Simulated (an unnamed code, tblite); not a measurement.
Redistribution: C3H8S + SiH3(CH3) → C3H10Si + CH4S

Species: C3H8S `CC(C)S`, singlet; SiH3(CH3) (methylsilane), singlet; C3H10Si `CC(C)[SiH3]`, singlet; CH4S (methanethiol) `CS`, singlet. The partners trade SH for SiH3; both sit on C, so the bond types are kept.

Shapes, held fixed at every level: PBE0-D4/def2-TZVP. Flexible molecules stand in one conformer, not always the lowest. Programs: unnamed code, tblite 0.8.0. The zero-point and thermal change to 298 K, harmonic and unscaled (PBE0-D4/def2-TZVP), is +1.2 kJ/mol.

Estimate ΔH(298 K) of this reaction.

The highest level, CCSD(T)/CBS estimate, gives ΔH(298 K) = +27.4 kJ/mol; the levels span +25.1 to +42.3. The column of differences is taken from that level and isn't an error. No measured value is set beside it here. The CBS estimate extrapolates MP2 from def2-TZVPP and def2-QZVPP and adds CCSD(T) − MP2 in the triple-zeta set, cores frozen.

```tsv
level	kind	ΔH(298 K) (kJ/mol)	less CCSD(T)/CBS estimate
GFN1-xTB	semi-empirical	+42.3	+14.9
HF/def2-SVP	Hartree–Fock	+27.2	-0.2
B3LYP-D4/def2-TZVPP	global hybrid	+25.1	-2.3
BHLYP-D4/def2-TZVPP	global hybrid	+25.3	-2.1
wB97X-V/def2-TZVPP	range-separated hybrid	+25.6	-1.8
MP2/def2-TZVPP	perturbation theory	+28.8	+1.4
CCSD/def2-TZVPP	coupled cluster or CI	+26.2	-1.2
CCSD(T)/CBS estimate	coupled cluster or CI	+27.4	0.0
```

Hardware: 1 to 4 threads of various AMD EPYC, Arm Neoverse and Intel Xeon processors (where recorded). Some hosts were shared with other jobs. The unnamed code was a development build.
